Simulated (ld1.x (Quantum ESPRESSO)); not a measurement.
Reading a pseudo-wave (polonium)

Columns: radius, all-electron u(r) and pseudo u(r) of the 6s shell (level -16.91 eV) of polonium in the configuration [Xe] 4f14 5d10 6s2 6p4; PBE, scalar-relativistic, TM scheme, ld1.x (Quantum ESPRESSO) 7.5.

```
r (bohr)  all-electron   pseudo
   0.100        0.1520  -0.0140
   0.200       -0.0595  -0.0291
   0.300       -0.2769  -0.0465
   0.400       -0.0596  -0.0676
   0.500        0.2377  -0.0940
   0.600        0.4028  -0.1273
   0.700        0.4058  -0.1694
   0.800        0.2901  -0.2218
   0.900        0.1112  -0.2854
   1.000       -0.0869  -0.3597
   1.100       -0.2756  -0.4424
   1.200       -0.4395  -0.5289
   1.300       -0.5720  -0.6130
   1.400       -0.6727  -0.6880
   1.500       -0.7438  -0.7480
   1.600       -0.7889  -0.7896
   1.700       -0.8122  -0.8122
   1.800       -0.8178  -0.8178
   1.900       -0.8095  -0.8095
   2.000       -0.7906  -0.7906
   2.100       -0.7635  -0.7635
   2.200       -0.7308  -0.7308
   2.300       -0.6943  -0.6943
   2.400       -0.6554  -0.6554
   2.500       -0.6153  -0.6153
   2.600       -0.5750  -0.5750
```

(1) How many radial nodes do the two functions have?

(2) At about which radius was the pseudo-wave matched?

(3) Is the pseudo-wave norm-conserving?

Answers

(1) The all-electron 6s function has n − l − 1 = 5 (the table is too coarse to show those close to the nucleus); the pseudo-wave has 0, since the states of the same l below it are removed with the core.

(2) 1.85 bohr. The columns agree to 0.0005 from 1.70 bohr on; several derivatives are matched, so the curves merge somewhat inside the radius.

(3) Yes: the TM scheme keeps the norm inside the radius equal to the all-electron one, which fixes the energy derivative of the logarithmic derivative at the level.

Run time: the calculation behind this took 3.2 s of wall time on one thread (processor not recorded).
